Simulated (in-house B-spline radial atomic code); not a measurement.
# LDA VWN5 excitations of the protactinium ion Pa⁵⁺

Method: LDA VWN5. Computed with an all-electron radial atomic-structure program (B-spline basis): linear response of the closed shell [Xe] 4f14 5d10 6s2 6p6 with the functional's adiabatic kernel; scalar-relativistic (spin-free one-electron X2C), finite nucleus, no spin-orbit coupling, no double excitations, S, P, D and F terms only; shells from n = 4 respond. Only terms of natural parity with L up to 3 were computed.

Spin-orbit coupling is strong here, so these LS terms don't match observed levels.

Command:
```bash
python run_td.py task.json out
```
Settings (radii: box in bohr, nucleus in fm):
```
Z                        91
electrons                86
configuration            [Xe] 4f14 5d10 6s2 6p6
hamiltonian              x2c
method                   lda,vwn
box_radius               16.35
rms_radius               5.69952
intervals                70
```

Time taken, with all properties: 6.3 s on 1 thread of Arm Neoverse N1, with other jobs on the host.

The lowest states, in the order of their Tamm-Dancoff energies; the method's threshold (minus the highest occupied level) is 70.40 eV. Labels give the largest channel, * marks a mixed state, and oscillator strengths are full-response dipole values. Semilocal kernels can invert the small singlet-triplet splittings of Rydberg terms. Energies in eV:

```
     state  full response  Tamm-Dancoff  oscillator strength
6p → 5f 3D              ?             ?                    -
6p → 5f 1D         19.285        19.536                    -
6p → 6d 3P         25.768        25.804                    -
6p → 6d 3F         26.172        26.200                    -
6p → 6d 1F         27.429        27.460                    -
6p → 7s 3P              ?             ?                    -
```

(1) Where does 6p → 5f 3D lie?

(2) Where does 6p → 7s 3P lie?

(3) How large is the singlet-triplet splitting of 6p → 5f (D terms) in Tamm-Dancoff?

(4) What polarisabilities and dispersion coefficient does the method give?

Results:

(1) At 16.290 eV in full response, 16.329 eV in Tamm-Dancoff.

(2) At 31.15 eV in full response, 31.15 eV in Tamm-Dancoff.

(3) 3.21 eV, from the unrounded values.

(4) Dipole 6.029 bohr³, quadrupole 20.51 bohr⁵, C6 39.14 hartree·bohr⁶ for two such species.
